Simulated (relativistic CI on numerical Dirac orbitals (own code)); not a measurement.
**Energy levels of Cm LXIII**

Method of calculation: Dirac-Coulomb-Breit CI, orbitals from a KLI potential per configuration, a model potential for QED, unscaled Slater integrals (own radial code, finite nucleus).

Configurations in the expansion (outside the closed core [Ar] 3d10): 4s2 4p4, 4s2 4p3 4d, 4s 4p5, 4p6, 4s2 4p3 4f, 4s 4p4 4d, 4s 4p4 4f, 4s2 4p2 4d 4f, 4s 4p3 4d2, 4p5 4d, 4p5 4f, 4p4 4d2, 4p3 4d3, 4p3 4d2 4f. Double excitations out of closed p, d and f shells are left out; levels of such configurations are missing from the list, as are those of other unlisted configurations, and high levels can miss mixing partners.

The lowest level is 4s2 4p4 3P_2, with 68 % of that term; Hund's rules for 4s2 4p4 give 3P with J = 2, in agreement.

```
No.      Configuration  Term  J   E (eV)    %  Next component (%)       jj configuration (%)
  1            4s2 4p4    3P  2    0.000   68               32 1D              4p3/2^2 (100)
  2            4s2 4p4    1S  0   14.575   65               35 3P              4p3/2^2 (100)
  3        4p3(2P°) 4d   3D°  2  232.936   32              30 3F°           4p3/2 4d3/2 (99)
  4        4p3(2P°) 4d   3P°  0  237.227   64              25 5D°          4p3/2 4d3/2 (100)
  5        4p3(2P°) 4d   3D°  1  238.820   34              28 3P°           4p3/2 4d3/2 (99)
  6        4p3(2P°) 4d   3F°  3  239.163   28              21 3G°           4p3/2 4d3/2 (99)
  7        4p3(2P°) 4d   3F°  4  313.165   51              24 5D°          4p3/2 4d5/2 (100)
  8        4p3(2D°) 4d   3D°  2  320.029   34              29 3P°           4p3/2 4d5/2 (99)
  9        4p3(2P°) 4d   3D°  3  335.471   45              20 1F°           4p3/2 4d5/2 (98)
 10        4p3(4S°) 4d   3D°  1  341.063   34              29 3P°           4p3/2 4d5/2 (99)
 11            4s2 4p4    3P  1  384.961  100                            4p1/2 4p3/2^3 (100)
 12            4s2 4p4    1D  2  391.198   67               32 3P         4p1/2 4p3/2^3 (99)
 13             4s 4p5   3P°  2  549.903   93    3 4s2 4p3 4d 3P°            4s 4p3/2^3 (93)
 14             4s 4p5   1P°  1  568.774   53              32 3P°            4s 4p3/2^3 (85)
 15        4p3(2P°) 4f    3F  3  585.415   32               32 3G           4p3/2 4f5/2 (99)
 16        4p3(2P°) 4f    3F  2  591.180   41               22 3D           4p3/2 4f5/2 (99)
 17        4p3(2P°) 4f    3G  4  593.782   29               19 3H           4p3/2 4f5/2 (94)
 18        4p3(2P°) 4f    3D  1  594.712   58               25 5F           4p3/2 4f5/2 (99)
 19        4p3(2D°) 4d   3F°  2  610.453   44              29 5D°   4p1/2 4p3/2^2 4d3/2 (99)
 20        4p3(2D°) 4d   3D°  1  610.688   43              43 5D°   4p1/2 4p3/2^2 4d3/2 (97)
 21        4p3(4S°) 4d   5D°  0  611.666   54              23 1S°   4p1/2 4p3/2^2 4d3/2 (98)
 22        4p3(4S°) 4f    3F  3  615.681   33               33 3D           4p3/2 4f7/2 (99)
 23        4p3(2P°) 4f    3G  5  615.739   51               24 5F          4p3/2 4f7/2 (100)
 24        4p3(2D°) 4d   3G°  3  616.317   35              28 3F°   4p1/2 4p3/2^2 4d3/2 (98)
 25        4p3(2P°) 4f    3F  4  619.489   47               24 1G           4p3/2 4f7/2 (94)
 26        4p3(2D°) 4d   3G°  4  621.681   50              38 1G°   4p1/2 4p3/2^2 4d3/2 (99)
 27        4p3(2P°) 4f    1D  2  627.915   28               27 3D           4p3/2 4f7/2 (99)
 28        4p3(2P°) 4d   3F°  2  631.465   68              22 1D°   4p1/2 4p3/2^2 4d3/2 (98)
 29        4p3(2D°) 4d   3D°  3  643.482   38              25 1F°   4p1/2 4p3/2^2 4d3/2 (98)
 30        4p3(2D°) 4d   3D°  2  646.255   32              30 3P°   4p1/2 4p3/2^2 4d3/2 (94)
 31        4p3(2D°) 4d   3P°  1  649.069   37              36 3S°   4p1/2 4p3/2^2 4d3/2 (91)
 32        4p3(2P°) 4d   3D°  1  660.033   46              35 1P°   4p1/2 4p3/2^2 4d3/2 (95)
 33        4p3(2D°) 4d   3D°  3  688.059   54              26 5D°   4p1/2 4p3/2^2 4d5/2 (99)
 34        4p3(4S°) 4d   5D°  4  688.479   53              22 3G°   4p1/2 4p3/2^2 4d5/2 (99)
 35        4p3(2D°) 4d   3F°  4  696.883   70              27 1G°   4p1/2 4p3/2^2 4d5/2 (99)
 36        4p3(2D°) 4d   3G°  5  699.439   99                       4p1/2 4p3/2^2 4d5/2 (99)
 37        4p3(4S°) 4d   3D°  1  700.711   46              27 1P°   4p1/2 4p3/2^2 4d5/2 (97)
 38        4p3(2D°) 4d   1S°  0  701.457   54              44 3P°   4p1/2 4p3/2^2 4d5/2 (98)
 39        4p3(2P°) 4d   3D°  2  711.298   42              41 3P°   4p1/2 4p3/2^2 4d5/2 (99)
 40        4p3(2P°) 4d   1F°  3  716.310   37              31 3F°   4p1/2 4p3/2^2 4d5/2 (99)
 41        4p3(4S°) 4d   3D°  2  723.208   43              24 1D°   4p1/2 4p3/2^2 4d5/2 (98)
 42        4p3(2D°) 4d   3S°  1  724.191   40              29 1P°   4p1/2 4p3/2^2 4d5/2 (97)
 43        4p3(2D°) 4d   1F°  3  730.647   45              26 3D°   4p1/2 4p3/2^2 4d5/2 (97)
 44        4p3(2D°) 4d   3P°  2  732.009   46              34 1D°   4p1/2 4p3/2^2 4d5/2 (96)
 45  4s 4p4(3P)<4P> 4d    5D  2  778.286   34               24 3D      4s 4p3/2^2 4d3/2 (99)
 46  4s 4p4(3P)<4P> 4d    5P  1  780.760   44               20 5D      4s 4p3/2^2 4d3/2 (99)
 47            4s2 4p4    3P  0  781.705   64               34 1S               4p3/2^4 (99)
 48  4s 4p4(3P)<4P> 4d    5D  3  783.471   33               20 3F      4s 4p3/2^2 4d3/2 (96)
 49  4s 4p4(3P)<4P> 4d    3F  4  788.803   38               28 5F      4s 4p3/2^2 4d3/2 (98)
 50  4s 4p4(1S)<2S> 4d    3D  1  804.764   73                7 5F      4s 4p3/2^2 4d3/2 (98)
 51  4s 4p4(3P)<2P> 4d    3P  0  812.837   76               17 5D      4s 4p3/2^2 4d3/2 (92)
 52  4s 4p4(1S)<2S> 4d    3D  2  813.258   47               26 1D      4s 4p3/2^2 4d3/2 (98)
 53  4s 4p4(3P)<2P> 4d    3F  3  815.448   30               30 3G      4s 4p3/2^2 4d3/2 (98)
 54  4s 4p4(1D)<2D> 4d    3F  2  816.360   32               31 3D      4s 4p3/2^2 4d3/2 (98)
 55  4p2(1S) 4d<2D> 4f   3H°  4  816.606   41              24 5I°  4p1/2^2 4d3/2 4f5/2 (100)
 56  4s 4p4(1S)<2S> 4d    3D  1  816.812   39               25 3P      4s 4p3/2^2 4d3/2 (99)
 57  4p2(1S) 4d<2D> 4f   3F°  2  822.248   38              18 5G°   4p1/2^2 4d3/2 4f5/2 (99)
 58  4p2(1S) 4d<2D> 4f   3G°  3  832.201   39              21 5H°   4p1/2^2 4d3/2 4f5/2 (97)
 59  4p2(1S) 4d<2D> 4f   3D°  1  841.124   36              18 3P°   4p1/2^2 4d3/2 4f5/2 (98)
 60  4p2(1S) 4d<2D> 4f   3G°  4  850.228   22              20 3F°   4p1/2^2 4d3/2 4f7/2 (98)
 61  4s 4p4(3P)<4P> 4d    5F  5  854.613   69               30 3G      4s 4p3/2^2 4d5/2 (98)
 62  4p2(1S) 4d<2D> 4f   3F°  3  855.092   25              20 3D°   4p1/2^2 4d3/2 4f7/2 (96)
 63  4s 4p4(1D)<2D> 4d    3F  4  856.155   49               39 5D      4s 4p3/2^2 4d5/2 (98)
 64  4p2(1S) 4d<2D> 4f   3H°  5  856.323   28              15 3G°   4p1/2^2 4d3/2 4f7/2 (94)
 65  4p2(1S) 4d<2D> 4f   3P°  2  860.825   24              22 3D°   4p1/2^2 4d3/2 4f7/2 (99)
 66  4s 4p4(3P)<4P> 4d    3P  0  875.471   69               26 1S      4s 4p3/2^2 4d5/2 (92)
 67  4s 4p4(3P)<4P> 4d    3P  1  877.340   45               18 1P      4s 4p3/2^2 4d5/2 (98)
 68  4s 4p4(3P)<4P> 4d    3D  3  880.524   41               22 3F      4s 4p3/2^2 4d5/2 (97)
 69  4s 4p4(1S)<2S> 4d    3D  3  888.881   49               18 1F      4s 4p3/2^2 4d5/2 (98)
 70  4s 4p4(3P)<4P> 4d    3P  2  892.234   33               21 3D      4s 4p3/2^2 4d5/2 (97)
```

Energies count from the lowest computed level; ° marks odd parity. Percentages are summed over parent terms; the parents shown are those of the largest component, closed shells are left out there, and <> holds an intermediate term. Filled j subshells are mostly left out of the jj labels.

The mean weight of the leading LS term, summed over parents, in these 70 levels is 47 %, and that of the leading jj configuration (from the same eigenvectors) 98 %, so jj coupling describes them better and the LS labels are nominal.

At this charge energies of transitions that change n are usually good to better than 1 %, and those within a shell (Δn = 0) to a few per cent.

LS names give the leading component of a level, which can be under half, so a name can repeat, a term be missing and a line seem to break the LS rules.

The run behind this took 3 s of wall time on one thread of Arm Neoverse V1. The host was shared with other jobs.
